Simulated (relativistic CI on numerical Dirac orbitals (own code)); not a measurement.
# Sensitivity of the levels of Lv XXVI to α and to the nuclear radius

Computed by Dirac-Coulomb-Breit CI, KLI orbitals optimised for each configuration, derivatives by finite differences, unscaled Slater integrals, QED left out (own radial code, finite nucleus).

Configuration list (outside the closed core [Xe] 4f14 5d10 6p6): 5f5.6s2, 5f4.6s2.7s, 5f3.6s2.7s2, 5f4.6s.7s2, 5f5.7s2. Levels of other configurations are missing.

With x = (α/α₀)² − 1 an excitation energy changes as ω = ω₀ + qx; K = 2q/ω₀ is the relative enhancement. Terms are leading LS components, so labels can repeat. The field-shift factor is F = δν/δ⟨r²⟩ for the transition from the lowest level.

Lowest level 5f5.6s2 4G°_5/2.

| Level | ω₀ (cm⁻¹) | q (cm⁻¹) | F (GHz/fm²) |
| --- | --- | --- | --- |
| 5f5.6s2 6H°_7/2 | 63882.5 | 71200 | 55.8 |
| 5f5.6s2 6H°_5/2 | 69772.1 | 69380 | 56.1 |
| 5f5.6s2 4F°_3/2 | 73317.6 | 69340 | 57 |
| 5f5.6s2 6F°_1/2 | 81028.5 | 72380 | 60.5 |
| 5f5.6s2 2L°_15/2 | 87799.2 | 66580 | 58.9 |
| 5f5.6s2 6H°_9/2 | 88074.8 | 75940 | 64.2 |
| 5f5.6s2 4I°_11/2 | 94888.7 | 72180 | 63.7 |
| 5f5.6s2 4L°_13/2 | 98324.5 | 71730 | 64.2 |
| 5f5.6s2 6F°_7/2 | 101694.1 | 81710 | 70.7 |
| 5f5.6s2 4G°_9/2 | 113227.7 | 79930 | 72.3 |
| 5f5.6s2 4P°_5/2 | 121288.6 | 76270 | 72 |
| 5f5.6s2 4G°_11/2 | 126592.9 | 80190 | 75.6 |
| 5f5.6s2 4P°_3/2 | 132047.1 | 70710 | 71.3 |
| 5f5.6s2 6H°_9/2 | 145296.4 | 131700 | 110 |
| 5f5.6s2 6F°_5/2 | 147794.8 | 138000 | 114 |
| 5f5.6s2 4F°_3/2 | 153124.2 | 139100 | 116 |
| 5f5.6s2 4M°_15/2 | 153799.2 | 139200 | 116 |
| 5f5.6s2 6H°_11/2 | 154142.5 | 140300 | 117 |
| 5f5.6s2 2P°_1/2 | 156147.3 | 133600 | 113 |
| 5f5.6s2 2G°_7/2 | 156477.2 | 126300 | 109 |
| 5f5.6s2 4L°_13/2 | 157893.8 | 141700 | 118 |
| 5f5.6s2 4M°_17/2 | 162425.0 | 136400 | 116 |
| 5f5.6s2 4G°_7/2 | 166894.8 | 135200 | 117 |

At this charge energies of transitions that change n are usually good to better than 1 %, and those within a shell (Δn = 0) to a few per cent. Terms inside the open d or f shell come out 10 to 20 % too wide with unscaled integrals.

(1) Which transition from the lowest level has the largest |K|?

Answers

(1) 5f5.6s2 6H°_7/2 at 63882.5 cm⁻¹, K = 2.23.
